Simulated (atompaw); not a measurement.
## Scattering properties, PAW (atompaw) potential for magnesium

Mg, PAW, made with atompaw 4.2.0.5 (PBE, scalar-relativistic). Core [He] 2s2, reference 2p6 3s2 3p0. Waves: 3s (bound): rc 2.55 bohr; 3s channel at 1.3 Ry: rc 2.55 bohr; 2p (bound): rc 0.75 bohr; 3p (bound, empty): rc 1.15 bohr. Local part: bessel scheme, radius 2.25 bohr. Core correction: smooth core density matched at 1.85 bohr. Augmentation charge: sinc compensation charge, radius 2.15 bohr; PAW radius 2.55 bohr; waves and projectors: custom polynom vanderbiltortho.

The phase is arctan(r·u′/u) with u = r·R(r), unwrapped; energies in Ry, scanned from -5 to 5 Ry. A pole is an energy at which the radial function vanishes at the test radius. The pseudo phase is shifted by a multiple of π to meet the all-electron one at the reference energy, and phase errors are pseudo minus all-electron; the curves can meet again beyond the range given. Levels narrower than the energy grid can be missing from the lists of poles.

Problem. For each channel, where are the poles, and over which energies does the pseudopotential scatter like the atom?

Solution.

```json
{"channel": "s", "radius (bohr)": "2.56", "reference energy (Ry)": "-0.35", "poles, all-electron": "1.54", "poles, pseudo": "1.54", "unbroken range about the reference energy with phases within 0.05 rad": "below 3.6", "phase error 1 Ry above the reference energy (rad)": "-0.000"}
{"channel": "p", "radius (bohr)": "2.56", "reference energy (Ry)": "-0.10", "poles, all-electron": "-3.42, 2.28", "poles, pseudo": "-3.42, 2.34", "unbroken range about the reference energy with phases within 0.05 rad": "below 4.0", "phase error 1 Ry above the reference energy (rad)": "+0.004"}
```

Phases in the p channel:

| E (Ry) | all-electron | pseudo |
| --- | --- | --- |
| -5.00 | 1.387 | 1.387 |
| -4.52 | 1.376 | 1.376 |
| -4.04 | 1.360 | 1.361 |
| -3.56 | 1.315 | 1.316 |
| -3.08 | -1.792 | -1.792 |
| -2.60 | -1.823 | -1.823 |
| -2.12 | -1.856 | -1.856 |
| -1.64 | -1.902 | -1.901 |
| -1.16 | -1.972 | -1.972 |
| -0.68 | -2.100 | -2.100 |
| -0.20 | -2.398 | -2.398 |
| 0.28 | -3.251 | -3.249 |
| 0.76 | -4.152 | -4.149 |
| 1.24 | -4.476 | -4.471 |
| 1.72 | -4.617 | -4.611 |
| 2.20 | -4.701 | -4.693 |
| 2.68 | -4.764 | -4.753 |
| 3.16 | -4.822 | -4.805 |
| 3.64 | -4.886 | -4.857 |
| 4.12 | -4.976 | -4.921 |
| 4.60 | -5.138 | -5.013 |

Cost: the atompaw run behind this took 2.8 s of wall time on one thread (processor not recorded).
